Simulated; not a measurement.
All-electron atom: Md I in [Rn] 5f13 7s2. Calculated with a radial shooting solver on a logarithmic mesh with Libxc functionals: scalar-relativistic Kohn-Sham, PW91, spin-unpolarised, spherical densities, finite nucleus; Fermi nuclear charge, rms radius 5.89 fm (estimated from 0.836 A^(1/3) + 0.57 fm).

Normalised radial functions P(r) = r R(r), r in bohr:

```
   r/bohr * 5s, o 5p, + 5d (the largest magnitude, 1.62, reaches the edge; | marks zero, & curves that meet)
0.0009413                             &  *
 0.001533                             &   *
 0.002478                             +o   *
 0.004005                             +o    *
 0.006524                             + o  *
  0.01054                             + * o
  0.01704                          *  |+     o
  0.02776                     *       |  +    o
  0.04486                        *    |  o  +
   0.0725                      o      |       *+
   0.1181                     o       |   +   *
   0.1909               *   +         |         o
   0.3084                     +    *  |       o
   0.5025       o                     |                +         *
    0.812           o                 |             *     +
    1.312                          o  |*    +
    2.138                             &
    3.455                             &
    5.583                             &
    9.096                             &
```

5s: eigenvalue -453.76 eV, 4 radial nodes at r = 0.0129, 0.0544, 0.142, 0.319 bohr, <r> = 0.556 bohr, 90 % of the charge inside 0.783 bohr. 5p: eigenvalue -292.34 eV, 3 radial nodes at r = 0.0526, 0.150, 0.351 bohr, <r> = 0.632 bohr, 90 % of the charge inside 0.897 bohr. 5d: eigenvalue -141.62 eV, 2 radial nodes at r = 0.138, 0.368 bohr, <r> = 0.729 bohr, 90 % of the charge inside 1.06 bohr.

Run time: the run behind this needed 0.19 s (wall time) on one thread (processor not recorded).
